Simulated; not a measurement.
Results of a calculation; reference values are marked as such.
Pr II, configuration [Kr] 4d10 4f3 5s1.5 5p6 6s1 6p0.5 (fractional occupations, a model configuration). Level of theory: scalar-relativistic Kohn-Sham, PBE, spin-unpolarised, spherical densities, finite nucleus; Fermi nuclear charge, rms radius 4.8919 fm (a radial shooting solver on a logarithmic mesh with Libxc functionals).

Normalised radial functions P(r) = r R(r), r in bohr:

```
   r/bohr * 4p, o 6s, + 5d (the largest magnitude, 1.3, reaches the edge; | marks zero, & curves that meet)
 0.002269                             &o
 0.003727                             &o
 0.006071                             +&
 0.009969                             +o*
  0.01624                             +o  *
  0.02667                             &       *
  0.04344                            o|+         *
  0.07134                           o | +      *
   0.1162                          *  o  +
   0.1908            *                |  &
   0.3109                           *+o
   0.5105                       + o   |                          *
   0.8317                           + |  o                  *
    1.366                             |    &   +
    2.225                       o     *             +
    3.654                 o           *        +
    5.952                       o     *  +
    9.774                            o&
    15.92                             &
    26.15                             &
```

4p: eigenvalue -224.37 eV, 2 radial nodes at r = 0.106, 0.322 bohr, <r> = 0.660 bohr, 90 % of the charge inside 0.959 bohr. 6s: eigenvalue -9.131 eV, 5 radial nodes at r = 0.0296, 0.117, 0.307, 0.717, 1.78 bohr, <r> = 3.92 bohr, 90 % of the charge inside 5.64 bohr. 5d (empty): eigenvalue -9.086 eV, 2 radial nodes at r = 0.290, 0.902 bohr, <r> = 2.70 bohr, 90 % of the charge inside 4.20 bohr.

Time and hardware: the calculation behind this took 0.16 s (wall time) on one thread (processor not recorded).
